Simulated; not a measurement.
Reaction (redistribution): `F[B]([AlH2])[SiH3]` + `C[SiH2][SiH2][SiH2]F` → `C[SiH2][B]([AlH2])[SiH3]` + `F[SiH2][SiH2]F`

Computed with an electronic-structure code on PBE0-D4/def2-TZVP structures; ΔE is electronic, products minus reactants. CCSD(T)/CBS is the MP2 limit (def2-TZVPP, def2-QZVPP) plus CCSD(T) − MP2 in def2-TZVPP, frozen cores. This one scheme is used for every species. Functionals use def2-TZVPP. B3LYP here is the variant with VWN-RPA as its local correlation; programs differ in this. Each species was taken in one conformer, which may not be the lowest.

```json
{"level": "PBE-D4", "ΔE (kJ/mol)": "19.1", "difference from CCSD(T)/CBS": "19.7"}
{"level": "r2SCAN-D4", "ΔE (kJ/mol)": "5.9", "difference from CCSD(T)/CBS": "6.5"}
{"level": "PBE0-D4", "ΔE (kJ/mol)": "13.5", "difference from CCSD(T)/CBS": "14.1"}
{"level": "B3LYP-D4", "ΔE (kJ/mol)": "8.8", "difference from CCSD(T)/CBS": "9.4"}
{"level": "ωB97X-V", "ΔE (kJ/mol)": "7.9", "difference from CCSD(T)/CBS": "8.5"}
{"level": "ωB97M-V", "ΔE (kJ/mol)": "6.3", "difference from CCSD(T)/CBS": "6.9"}
{"level": "B2PLYP", "ΔE (kJ/mol)": "5.9", "difference from CCSD(T)/CBS": "6.5"}
{"level": "PBE", "ΔE (kJ/mol)": "20.1", "difference from CCSD(T)/CBS": "20.7"}
{"level": "r2SCAN", "ΔE (kJ/mol)": "6.2", "difference from CCSD(T)/CBS": "6.8"}
{"level": "PBE0", "ΔE (kJ/mol)": "14.4", "difference from CCSD(T)/CBS": "15.0"}
{"level": "B3LYP", "ΔE (kJ/mol)": "10.6", "difference from CCSD(T)/CBS": "11.2"}
{"level": "HF/def2-TZVPP", "ΔE (kJ/mol)": "-4.5", "difference from CCSD(T)/CBS": "-3.9"}
{"level": "MP2/def2-TZVPP", "ΔE (kJ/mol)": "-1.3", "difference from CCSD(T)/CBS": "-0.7"}
{"level": "SCS-MP2/def2-TZVPP", "ΔE (kJ/mol)": "-2.1", "difference from CCSD(T)/CBS": "-1.5"}
{"level": "CCSD/def2-TZVPP", "ΔE (kJ/mol)": "1.8", "difference from CCSD(T)/CBS": "2.4"}
{"level": "CCSD(T)/def2-TZVPP", "ΔE (kJ/mol)": "4.1", "difference from CCSD(T)/CBS": "4.7"}
{"level": "HF/def2-QZVPP", "ΔE (kJ/mol)": "-7.0", "difference from CCSD(T)/CBS": "-6.4"}
{"level": "MP2/def2-QZVPP", "ΔE (kJ/mol)": "-4.9", "difference from CCSD(T)/CBS": "-4.3"}
{"level": "SCS-MP2/def2-QZVPP", "ΔE (kJ/mol)": "-5.4", "difference from CCSD(T)/CBS": "-4.8"}
{"level": "HF/CBS(def2)", "ΔE (kJ/mol)": "-7.3", "difference from CCSD(T)/CBS": "-6.7"}
{"level": "MP2/CBS(def2)", "ΔE (kJ/mol)": "-6.0", "difference from CCSD(T)/CBS": "-5.4"}
{"level": "CCSD/CBS(def2)", "ΔE (kJ/mol)": "-2.9", "difference from CCSD(T)/CBS": "-2.3"}
{"level": "CCSD(T)/CBS", "ΔE (kJ/mol)": "-0.6", "difference from CCSD(T)/CBS": "0"}
```

Largest T1 diagnostic among the species: 0.015.

From PBE to PBE0 (25 % exact exchange), in def2-TZVPP and without D4, ΔE moves by −5.7 kJ/mol. In def2-TZVPP, CCSD(T) changes the Hartree–Fock value by +8.6 kJ/mol (the triples alone add +2.3 kJ/mol) and MP2 changes it by +3.2 kJ/mol.

CCSD(T)/CBS has its own doubt, a few kJ/mol and more with outer-core shells, so smaller differences from it don't rank the levels.

Wall times of runs on species here (8 to 15 atoms): PBE-D4/def2-TZVPP single point (4 runs), 2 to 3.9 s each on 2 to 4 threads, plus one NVIDIA H100 GPU for one of the runs; B3LYP-D4/def2-TZVPP single point (4 runs), 2.4 to 8.5 s each on 2 to 4 threads, plus one NVIDIA H100 GPU for one of the runs; wB97X-V/def2-TZVPP single point (4 runs), 3.8 to 13 s each on 2 to 4 threads, plus one NVIDIA H100 GPU for one of the runs; B97M-V/def2-TZVPP single point, 13 s on 2 threads; CCSD(T)/def2-TZVPP single point (4 runs), 4.5 s to 19 min each on 2 to 4 threads, plus one NVIDIA H100 GPU for 2 of the runs; PBE0-D4/def2-TZVP vibrational analysis, 2.2 min on 2 threads. They ran on various AMD EPYC and Arm Neoverse processors. The hosts and some GPUs were shared, and the program was a development build.
